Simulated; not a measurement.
Species: Ts I. Configuration: [Rn] 5f14 6d10 7p5 7d2 (a chosen configuration; the ground configuration is not known).

Method: Dirac Kohn-Sham, PBE, spin-unpolarised, spherical densities, finite nucleus; open shells fill j = l - 1/2 first; Fermi nuclear charge, rms radius 6.13 fm (estimated from 0.836 A^(1/3) + 0.57 fm); computed with a radial shooting solver on a logarithmic mesh with Libxc functionals.

Energy parts (eV):
total: -1456481.10
kinetic: 2198441.42
electron-nucleus: -4142090.01
Hartree: 508135.00
exchange-correlation: -20967.51

Orbitals (lengths in bohr, moments of r in powers of bohr; <r^-3> diverges for s and p1/2):
orbital  occ.  eigenvalue (eV)      <r^4>  <r^-3>   <1/r>  small-component weight
1s1/2       2        -216211.4  4.665e-08       -   209.5                2.31e-01
2s1/2       2        -44950.94  5.387e-06       -   57.21                5.77e-02
2p1/2       2        -44043.03  2.684e-06       -   58.86                5.89e-02
2p3/2       4        -30016.58  9.592e-06   88080   30.32                4.27e-02
3s1/2       2        -12187.78  0.0001971       -   19.72                2.03e-02
3p1/2       2        -11694.24  0.0001551       -   20.00                2.06e-02
3p3/2       4        -8275.963  0.0003868   24490   12.43                1.57e-02
3d3/2       4        -7454.969  0.0002301    4451   12.33                1.56e-02
3d5/2       6        -6907.226  0.0002867    2836   11.33                1.47e-02
4s1/2       2        -3576.686   0.003684       -   8.308                8.03e-03
4p1/2       2        -3323.313   0.003475       -   8.304                8.00e-03
4p3/2       4        -2334.778   0.007554    7337   5.746                6.14e-03
4d3/2       4        -1931.136   0.007029    1316   5.579                5.90e-03
4d5/2       6        -1780.089   0.008393   805.4   5.218                5.54e-03
4f5/2       6        -1252.408   0.006616   222.3   5.011                5.17e-03
4f7/2       8        -1207.325   0.007181   199.3   4.877                5.02e-03
5s1/2       2        -985.1080    0.05160       -   3.841                3.12e-03
5p1/2       2        -867.3551    0.05490       -   3.762                3.03e-03
5p3/2       4        -575.0635     0.1166    2167   2.774                2.26e-03
5d3/2       4        -401.0898     0.1474   356.9   2.577                2.01e-03
5d5/2       6        -361.1769     0.1767   213.8   2.428                1.87e-03
5f5/2       6        -152.8827     0.3140   46.54   2.093                1.45e-03
5f7/2       8        -143.7322     0.3446   41.07   2.038                1.39e-03
6s1/2       2        -213.2984     0.7927       -   1.751                1.01e-03
6p1/2       2        -167.6082     0.9891       -   1.651                9.14e-04
6p3/2       4         -99.1120      2.378   480.5   1.233                6.10e-04
6d3/2       4         -43.7623      5.373   59.25   1.011                4.22e-04
6d5/2       6         -37.3208      6.884   33.96  0.9455                3.76e-04
7s1/2       0         -32.0476      19.82       -  0.7234                2.22e-04
7p1/2       2         -19.7820      34.92       -  0.6290                1.69e-04
7p3/2       3         -10.0675      112.0   61.51  0.4575                9.35e-05
7d3/2       2          -1.1742       2135   2.464  0.2429                2.37e-05
7d5/2       0          -0.9227       3254   1.253  0.2187                1.89e-05

The highest occupied level is 7d3/2 at -1.174 eV. The configuration is held as typed, so some empty levels lie below it. Summed over all electrons, <r^2> = 144.3 bohr^2, which gives a Langevin (diamagnetic) susceptibility term of -114 x 10^-6 cm^3/mol. The electron density at the nucleus is 5.55e+07 e/bohr^3. The density falls to 0.001 e/bohr^3 at r = 5.47 bohr.

Run time: the run behind this needed 0.23 s of wall time on one thread (processor not recorded).
